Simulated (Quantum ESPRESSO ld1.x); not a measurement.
Values are calculated unless marked as measured or tabulated.
Ra, 88 electrons, occupied as [Rn] 6d1 7s1 (not the ground configuration). Level of theory: Dirac Kohn-Sham, LDA (Slater exchange, Perdew-Zunger correlation), spin-unpolarised, spherical densities, point nucleus; open shells fill j = l - 1/2 first (ld1.x of Quantum ESPRESSO 7.5).

X-ray form factor f0, the Fourier transform of the density (f0(0) = 88):

sin(theta)/lambda (1/angstrom),f0 (electrons)
0.05,86.219
0.1,82.382
0.15,78.065
0.2,73.717
0.25,69.548
0.3,65.681
0.4,58.880
0.5,53.041
0.6,47.935
0.8,39.652
1,33.392
1.25,27.306
1.5,22.576
2,16.647

The calculation behind this took 0.89 s of wall time on one thread (processor not recorded).
